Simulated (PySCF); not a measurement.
Predicted microwave data (PBE0/pcSseg-1 in PySCF (dipole) on a GFN2-xTB geometry, gas phase) for one isomer of C7H13OPSi:

* Rotational constants: A = 1839, B = 589.0, C = 545.5 MHz
* Dipole components: |μa| = 1.82 D, |μb| = 1.82 D, |μc| = 2.29 D
* Inertial defect: -206.48 u·Å²
* κ: -0.93

Task: Which structure is it? (One computed conformer of each.)
A. `[CH2:1]=[C:2]([CH:3]1[CH2:4][CH2:5]1)[Si@:6]1([PH2:7])[CH2:8][CH2:9][O:10]1` with C1–C2–C3–C4 150°, C1–C2–Si6–P7 -112°, C2–Si6–P7–H 21° and 114°
B. `Cc1coc([Si](C)(C)C)p1`
C. `[O:1]=[P@:2]1([CH:3]2[CH2:4][CH2:5]2)[CH2:6][CH:7]=[C:8]([SiH3:9])[CH2:10]1` with O1–P2–C3–C4 -35°, P2–C3–C4–C5 106°, O1–P2–C6–C7 -147°, P2–C6–C7–C8 17°, C7–C8–C10–P2 -19°

Result: C. It is O=[P@]1(C2CC2)CC=C([SiH3])C1, a near-prolate asymmetric top, point group C1. The candidates at the same level (rigid rotor, commonest isotopes):

```csv
SMILES,A (MHz),B (MHz),C (MHz),μa (D),μb (D),μc (D),Δ (u·Å²),point group,rotor
C=C(C1CC1)[Si@]1(P)CCO1,1204,805.4,676.0,1.35,0.74,0.71,-299.60,C1,asymmetric top
O=[P@]1(C2CC2)CC=C([SiH3])C1,1839,589.0,545.5,1.82,1.82,2.29,-206.48,C1,near-prolate asymmetric top
Cc1coc([Si](C)(C)C)p1,1893,577.8,519.0,0.33,0.98,0.03,-167.85,C1,near-prolate asymmetric top
```

`C=C(C1CC1)[Si@]1(P)CCO1` has B 37 % too high; `Cc1coc([Si](C)(C)C)p1` has C 5 % too low. No structure here is proved a minimum.

Time and hardware: 3 timed runs behind this (PBE0/pcSseg-1 NMR shielding; inputs of 23 atoms) needed 89 s to 3.9 min of wall time each, on one thread of Intel Xeon Platinum 8259CL (where recorded). Some hosts were shared with other jobs.
